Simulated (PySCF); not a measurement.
# Computed properties of Si(H)2(vinyl)(OMe) (C₃H₈OSi), SMILES O([SiH2]C=C)C

C₃H₈OSi, SMILES C=C[SiH2]OC. Geometry optimised at ωB97X-D3(BJ)/def2-SVP. Other conformers were not sampled. All values are computed for the isolated molecule unless a solvent is named; none is compared with measurement here.

**Structure.** The optimised structure has Cs symmetry. All 33 harmonic modes at ωB97X-D3(BJ)/def2-SVP (PySCF) are real, so it is a minimum. With heavy atoms numbered as in [SiH2:1]([CH:2]=[CH2:3])[O:4][CH3:5], the shortest bond between them is C2–C3 at 1.338 Å and the longest Si1–C2 at 1.861 Å.

**Vibrations.** The strongest infrared lines (harmonic, unscaled, degenerate partners summed) lie at 917 cm⁻¹ (317 km/mol, H 78 %, Si 18 %), 2217 cm⁻¹ (179 km/mol, H 96 %), 1231 cm⁻¹ (159 km/mol, H 40 %, O 33 %, C 25 %). The softest mode is at 61 cm⁻¹ and the zero-point energy is 64.6 kcal/mol.

**Electronic structure.** M06-2X/def2-TZVP (PySCF) places the frontier levels at -9.05 and 0.56 eV, a gap of 9.61 eV, and gives a dipole moment of 0.43 D and a mean polarisability of 64.6 bohr³. PBE/def2-TZVP (PySCF) at the same geometry gives -6.51 and -1.41 eV, so its gap is 4.51 eV narrower. An orbital gap is neither the optical nor the fundamental gap.

**Excitations.** TDDFT-ωB97X/def2-SVPD (PySCF) has S1 at 6.98 eV (178 nm, f = 0.002, dark); the most intense of the 10 singlets computed lies at 7.29 eV (f = 0.44). T1 (TDA) is at 4.31 eV. TDDFT-PBE/def2-SVPD (PySCF) puts S1 at 5.16 eV. No vertical singlet excitation falls in the visible range (under 3.1 eV).

**NMR.** GIAO shifts at PBE0/pcSseg-1 (PySCF) (non-relativistic, atoms alike by connectivity averaged): ¹³C from 56.4 to 149.3 ppm against TMS; ¹H from 4.0 to 6.8 ppm against TMS; ²⁹Si at -22.1 ppm against TMS.

**Solvation.** SMD-PBE0/def2-SVP (PySCF) gives 1.3 kcal/mol in water, -1.6 kcal/mol in ethylethanoate, -1.2 kcal/mol in 1-octanol (1 M in both phases, gas-phase geometry).
